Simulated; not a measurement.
`C[CH2][In]([F])[SH]` + NH₃ → `[NH2][In]([F])[SH]` + ethane  (ligand exchange at the In–C bond)

Isolated molecules relaxed with PBE0-D4/def2-TZVP; ΔE leaves out vibrations. CCSD(T)/CBS adds triple-zeta CCSD(T) − MP2 to the extrapolated MP2 energy (def2 sets, frozen cores). This one scheme is used for every species. DFT in def2-TZVPP. Elements past krypton have def2 core potentials. For In outer-core shells are correlated without core-valence functions, which leaves a few kJ/mol of doubt a bond. One conformer a species, not always the lowest.

| level | ΔE (kJ/mol) | difference from CCSD(T)/CBS |
| --- | --- | --- |
| PBE-D4 | -19.9 | 3.6 |
| r2SCAN-D4 | -24.7 | -1.2 |
| PBE0-D4 | -21.4 | 2.1 |
| B2PLYP | -27.6 | -4.1 |
| HF/def2-TZVPP | -37.4 | -13.9 |
| SCS-MP2/def2-TZVPP | -25.8 | -2.3 |
| CCSD/def2-TZVPP | -24.8 | -1.3 |
| CCSD(T)/def2-TZVPP | -23.5 | 0.0 |
| SCS-MP2/def2-QZVPP | -25.9 | -2.4 |
| HF/CBS(def2) | -37.4 | -13.9 |
| CCSD(T)/CBS | -23.5 | 0 |

Largest T1 diagnostic among the species: 0.015.

In def2-TZVPP, CCSD(T) changes the Hartree–Fock value by +13.9 kJ/mol (the triples alone add +1.4 kJ/mol) and MP2 changes it by +15.4 kJ/mol. The D4 term adds +4.1 kJ/mol with B3LYP and +2.5 kJ/mol with PBE0; it sums over pairs of atoms, weighted by their polarisabilities, and B3LYP, whose exchange is more repulsive, gets the larger term.

B3LYP here is the variant with VWN-RPA as its local correlation; programs differ in this.

CCSD(T)/CBS has its own doubt, a few kJ/mol and more with outer-core shells, so smaller differences from it don't rank the levels.

Wall-clock times of runs on species here (4 to 11 atoms): PBE-D4/def2-TZVPP single point (4 runs), 0.75 to 5.5 s each on 2 to 4 threads; r2SCAN-D4/def2-TZVPP single point (4 runs), 1.1 to 10 s each on 2 to 4 threads; PBE0-D4/def2-TZVP vibrational analysis (3 runs), 7.5 s to 6.2 min each on 2 to 4 threads; MP2/def2-QZVPP single point, 47 s on 4 threads. The processor was AMD EPYC 7R13 (where recorded). Some hosts were shared, so the times are rough. The program was a development build.
